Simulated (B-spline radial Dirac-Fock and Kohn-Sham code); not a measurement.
**How the binding energies of Np add up**

System: the free neptunium atom, [Rn] 5f4 6d3 (not the ground configuration); nuclear rms radius 5.7436 fm (A = 237).

The computed values come from a radial atomic solver: relaxed Dirac-Fock hole states (ΔSCF) with Breit and QED corrections and a finite nucleus. The model has no electron correlation. Energies are counted from the vacuum level.

All terms are in eV, carry their sign (relaxation lowers the binding energy) and add up to the binding energy; ⟨r⟩ is the mean radius of the orbital in the initial state.

```
subshell  −ε (Koopmans)  relaxation    Gaunt  retardation  self-energy  vacuum polarisation  binding energy  ⟨r⟩ (bohr)
      1s       119540.3     -108.45  -551.74        53.39      -356.62                90.51        118667.4       0.013
      2s        22608.8      -66.19   -67.36         5.24       -58.70                14.38         22436.1       0.056
   2p1/2        21782.5      -72.08  -113.60        10.78        -5.43                 1.75         21603.9       0.045
   2p3/2        17739.0      -65.81   -71.61        17.15        -5.40                -0.42         17612.9       0.055
      3s         5813.1      -38.85   -13.33         1.03       -13.81                 3.37          5751.5       0.145
   3p1/2         5438.0      -40.47   -22.53         1.74        -1.64                 0.45          5375.6       0.136
   3p3/2         4494.2      -37.00   -13.70         3.47        -1.44                -0.13          4445.4       0.154
   3d3/2         3904.6      -40.76   -10.03         0.98         0.87                -0.15          3855.5       0.133
   3d5/2         3715.7      -39.62    -7.02         1.07         0.39                -0.14          3670.4       0.139
      4s         1536.9      -19.65    -3.04         0.23        -3.69                 0.91          1511.7       0.314
   4p1/2         1366.1      -19.82    -5.25         0.38        -0.37                 0.12          1341.2       0.313
   4p3/2         1115.6      -17.99    -2.86         0.83        -0.32                -0.04          1095.2       0.348
   4d3/2          843.1      -18.28    -1.62         0.13         0.26                -0.05           823.5       0.345
   4d5/2          796.8      -17.74    -0.90         0.16         0.14                -0.04           778.4       0.355
   4f5/2          437.4      -18.59     0.11        -0.10         0.22                -0.03           419.0       0.344
   4f7/2          425.4      -18.31     0.44        -0.10         0.18                -0.03           407.6       0.349
      5s          357.5       -9.54    -0.64         0.04        -0.91                 0.23           346.7       0.658
   5p1/2          288.3       -9.22    -1.10         0.07        -0.07                 0.02           278.0       0.684
   5p3/2          228.5       -8.29    -0.52         0.17        -0.06                -0.01           219.8       0.759
   5d3/2          123.6       -7.46    -0.16         0.00         0.07                -0.01           116.1       0.848
   5d5/2          114.5       -7.18    -0.03         0.01         0.04                -0.01           107.3       0.876
      5f           8.63       -4.25     0.11        -0.02         0.02                 0.00            4.50       1.411
      6s          58.61       -3.63    -0.12         0.01        -0.19                 0.05           54.74       1.470
   6p1/2          36.55       -3.13    -0.17         0.01        -0.01                 0.00           33.25       1.631
   6p3/2          26.10       -2.50    -0.07         0.03        -0.01                 0.00           23.55       1.868
      6d           3.58       -0.67     0.00         0.00         0.00                 0.00            2.91       3.725
```

For the deepest level, K (1s), the Breit terms make up -0.420 % of the binding energy, QED -0.224 % and orbital relaxation -0.091 %.

Spin-orbit splittings: 2p 3991.0 eV, 3p 930.2 eV, 3d 185.2 eV, 4p 246.0 eV, 4d 45.08 eV, 4f 11.44 eV, 5p 58.19 eV, 5d 8.75 eV.
